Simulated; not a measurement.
All-electron atom: Rn49+ in [Kr] 4d1.

Calculated with a radial shooting solver on a logarithmic mesh with Libxc functionals: scalar-relativistic Kohn-Sham, LB94 model potential, spin-polarised, spherical densities, finite nucleus; open shells are filled with parallel spins first (spin-orbit coupling, left out, can overturn this in heavy ions); Fermi nuclear charge, rms radius 5.6915 fm.

Energy parts (hartree):
part                   energy
kinetic            25303.6841
electron-nucleus  -51117.4959
Hartree             4301.5677
(The LB94 potential has no energy functional, so no total or exchange-correlation energy is given.)

Orbitals (lengths in bohr, moments of r in powers of bohr):
orbital  occ.  eigenvalue (hartree)       <r^4>
1s down     1             -3726.872   2.769e-07
1s up       1             -3726.870   2.769e-07
2s up       1             -756.0974  0.00003890
2s down     1             -756.0813  0.00003889
2p up       3             -655.8938  0.00003329
2p down     3             -655.8826  0.00003328
3s up       1             -253.1920    0.001312
3s down     1             -253.1848    0.001312
3p up       3             -224.6706    0.001465
3p down     3             -224.6639    0.001465
3d up       5             -198.0647    0.001090
3d down     5             -198.0372    0.001091
4s up       1             -118.4980     0.01940
4s down     1             -118.4250     0.01938
4p up       3             -107.9844     0.02316
4p down     3             -107.9048     0.02314
4d up       1             -97.51811     0.02356
4d down     0             -97.44628     0.02353
5s up       0             -69.00817      0.1527
5s down     0             -68.95990      0.1529
5p up       0             -64.12977      0.1821
5p down     0             -64.08537      0.1824

The highest occupied level is 4d up at -2653.6 eV. Summed over all electrons, <r^2> = 1.666 bohr^2, which gives a Langevin (diamagnetic) susceptibility term of -1.32 x 10^-6 cm^3/mol.

The calculation behind this took 0.33 s (wall time) on one thread (processor not recorded).
